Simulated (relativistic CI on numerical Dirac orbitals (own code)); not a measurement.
# Forbidden lines of Ts LXV

Computed by Dirac-Coulomb-Breit CI, orbitals from a KLI potential per configuration, QED by a radiative potential, unscaled Slater integrals (own radial code, finite nucleus).

Configurations in the expansion (outside the closed core [Ar] 3d10): 4s2 4p6 4d10 4f7, 4s2 4p6 4d9 4f8, 4s2 4p6 4d10 4f6 5s, 4s2 4p5 4d10 4f8, 4s2 4p6 4d10 4f5 5s2, 4s2 4p6 4d10 4f6 5p, 4s 4p6 4d10 4f8, 4s2 4p6 4d10 4f6 6s, 4p6 4d10 4f9, 4p6 4d10 4f7 5s2. Levels of other configurations are missing.

```csv
λ vac (Å),Lower,Upper,Type,A (s⁻¹),E lower (cm⁻¹),E upper (cm⁻¹)
143.32,4s2 4p6 4d10 4f7 4D°_7/2 [1],4s2 4p6 4d10 4f7 2F°_5/2 [19],M1,3.13e+04,0,697734
186.57,4s2 4p6 4d10 4f7 4D°_7/2 [1],4s2 4p6 4d10 4f7 4D°_5/2 [13],M1,6.90e+04,0,536000
205.50,4s2 4p6 4d10 4f7 6P°_7/2 [2],4s2 4p6 4d10 4f7 6D°_7/2 [26],M1,6.78e+04,349213,835821
206.59,4s2 4p6 4d10 4f7 4D°_7/2 [1],4s2 4p6 4d10 4f7 2G°_9/2 [9],M1,9.83e+04,0,484047
213.58,4s2 4p6 4d10 4f7 6P°_7/2 [2],4s2 4p6 4d10 4f7 6P°_5/2 [23],M1,1.46e+06,349213,817432
216.11,4s2 4p6 4d10 4f7 4D°_7/2 [1],4s2 4p6 4d10 4f7 2F°_7/2 [7],M1,7.36e+04,0,462729
218.75,4s2 4p6 4d10 4f7 4H°_9/2 [3],4s2 4p6 4d10 4f7 4G°_11/2 [32],M1,5.04e+05,412980,870129
224.85,4s2 4p6 4d10 4f7 6P°_7/2 [2],4s2 4p6 4d10 4f7 6D°_9/2 [21],M1,8.92e+05,349213,793956
229.26,4s2 4p6 4d10 4f7 4F°_5/2 [4],4s2 4p6 4d10 4f7 4F°_3/2 [30],M1,3.06e+06,416745,852937
236.50,4s2 4p6 4d10 4f7 4H°_9/2 [3],4s2 4p6 4d10 4f7 6D°_7/2 [26],M1,4.88e+05,412980,835821
238.62,4s2 4p6 4d10 4f7 4F°_5/2 [4],4s2 4p6 4d10 4f7 6D°_7/2 [26],M1,1.56e+05,416745,835821
239.01,4s2 4p6 4d10 4f7 2L°_17/2 [5],4s2 4p6 4d10 4f7 2M°_19/2 [29],M1,6.52e+05,426030,844415
239.95,4s2 4p6 4d10 4f7 4D°_7/2 [1],4s2 4p6 4d10 4f7 4F°_5/2 [4],M1,2.17e+06,0,416745
242.14,4s2 4p6 4d10 4f7 4D°_7/2 [1],4s2 4p6 4d10 4f7 4H°_9/2 [3],M1,1.18e+06,0,412980
242.55,4s2 4p6 4d10 4f7 2H°_11/2 [6],4s2 4p6 4d10 4f7 4G°_11/2 [32],M1,1.35e+06,457846,870129
245.80,4s2 4p6 4d10 4f7 4H°_9/2 [3],4s2 4p6 4d10 4f7 6I°_11/2 [24],M1,1.14e+06,412980,819808
246.13,4s2 4p6 4d10 4f7 2I°_13/2 [8],4s2 4p6 4d10 4f7 4G°_11/2 [32],M1,1.53e+05,463838,870129
247.96,4s2 4p6 4d10 4f7 2L°_17/2 [5],4s2 4p6 4d10 4f7 6I°_15/2 [25],M1,7.64e+05,426030,829329
249.15,4s2 4p6 4d10 4f7 2I°_13/2 [8],4s2 4p6 4d10 4f7 4H°_13/2 [31],M1,1.17e+06,463838,865196
249.57,4s2 4p6 4d10 4f7 4F°_5/2 [4],4s2 4p6 4d10 4f7 6P°_5/2 [23],M1,1.87e+06,416745,817432
256.88,4s2 4p6 4d10 4f7 6P°_7/2 [2],4s2 4p6 4d10 4f7 8S°_7/2 [20],M1,3.54e+06,349213,738506
259.01,4s2 4p6 4d10 4f7 2G°_9/2 [9],4s2 4p6 4d10 4f7 4G°_11/2 [32],M1,5.32e+04,484047,870129
262.48,4s2 4p6 4d10 4f7 4H°_9/2 [3],4s2 4p6 4d10 4f7 6D°_9/2 [21],M1,1.09e+06,412980,793956
263.81,4s2 4p6 4d10 4f7 2H°_11/2 [6],4s2 4p6 4d10 4f7 6I°_13/2 [27],M1,7.20e+05,457846,836904
264.30,4s2 4p6 4d10 4f7 2L°_17/2 [5],4s2 4p6 4d10 4f7 6I°_17/2 [22],M1,1.61e+06,426030,804395
268.03,4s2 4p6 4d10 4f7 2F°_7/2 [7],4s2 4p6 4d10 4f7 6D°_7/2 [26],M1,1.24e+06,462729,835821
268.05,4s2 4p6 4d10 4f7 2I°_13/2 [8],4s2 4p6 4d10 4f7 6I°_13/2 [27],M1,1.81e+05,463838,836904
271.61,4s2 4p6 4d10 4f7 4I°_15/2 [11],4s2 4p6 4d10 4f7 4H°_13/2 [31],M1,1.93e+05,497025,865196
273.60,4s2 4p6 4d10 4f7 2I°_13/2 [8],4s2 4p6 4d10 4f7 6I°_15/2 [25],M1,4.52e+05,463838,829329
274.71,4s2 4p6 4d10 4f7 4S°_3/2 [10],4s2 4p6 4d10 4f7 4F°_3/2 [30],M1,1.56e+05,488917,852937
280.92,4s2 4p6 4d10 4f7 2I°_13/2 [8],4s2 4p6 4d10 4f7 6I°_11/2 [24],M1,3.48e+05,463838,819808
281.93,4s2 4p6 4d10 4f7 2F°_7/2 [7],4s2 4p6 4d10 4f7 6P°_5/2 [23],M1,2.60e+05,462729,817432
284.27,4s2 4p6 4d10 4f7 2G°_9/2 [9],4s2 4p6 4d10 4f7 6D°_7/2 [26],M1,1.71e+05,484047,835821
286.36,4s2 4p6 4d10 4f7 4D°_7/2 [1],4s2 4p6 4d10 4f7 6P°_7/2 [2],M1,1.82e+06,0,349213
290.62,4s2 4p6 4d10 4f7 4H°_11/2 [12],4s2 4p6 4d10 4f7 4G°_11/2 [32],M1,7.80e+04,526042,870129
294.22,4s2 4p6 4d10 4f7 4I°_15/2 [11],4s2 4p6 4d10 4f7 6I°_13/2 [27],M1,2.97e+05,497025,836904
294.85,4s2 4p6 4d10 4f7 4H°_11/2 [12],4s2 4p6 4d10 4f7 4H°_13/2 [31],M1,6.46e+04,526042,865196
297.52,4s2 4p6 4d10 4f7 2H°_11/2 [6],4s2 4p6 4d10 4f7 6D°_9/2 [21],M1,2.46e+05,457846,793956
297.83,4s2 4p6 4d10 4f7 2G°_9/2 [9],4s2 4p6 4d10 4f7 6I°_11/2 [24],M1,1.74e+05,484047,819808
300.93,4s2 4p6 4d10 4f7 4I°_15/2 [11],4s2 4p6 4d10 4f7 6I°_15/2 [25],M1,6.14e+04,497025,829329
301.91,4s2 4p6 4d10 4f7 2F°_7/2 [7],4s2 4p6 4d10 4f7 6D°_9/2 [21],M1,2.12e+05,462729,793956
304.40,4s2 4p6 4d10 4f7 4S°_3/2 [10],4s2 4p6 4d10 4f7 6P°_5/2 [23],M1,7.53e+04,488917,817432
307.20,4s2 4p6 4d10 4f7 4H°_9/2 [3],4s2 4p6 4d10 4f7 8S°_7/2 [20],M1,1.27e+05,412980,738506
325.34,4s2 4p6 4d10 4f7 4I°_15/2 [11],4s2 4p6 4d10 4f7 6I°_17/2 [22],M1,6.68e+04,497025,804395
333.53,4s2 4p6 4d10 4f7 4D°_5/2 [13],4s2 4p6 4d10 4f7 6D°_7/2 [26],M1,8.06e+04,536000,835821
```

Terms are leading LS components. Brackets give the number of a level in order of energy, since labels repeat. The list gives strong lines, with weight on those to low levels, among the lowest 400 of 8893 levels, so that lines to higher ones, which can be the strongest, are missing. Levels whose partners in the same complex of configurations lie outside the list can be far off, and so can their lines. Rates are taken at the computed energies, electric ones in the length gauge.

At this charge energies of transitions that change n are usually good to better than 1 %, and those within a shell (Δn = 0) to a few per cent.

LS names give the leading component of a level, which can be under half, so a name can repeat, a term be missing and a line seem to break the LS rules.

Cost: the calculation behind this needed 12 s of wall time on one thread (processor not recorded).
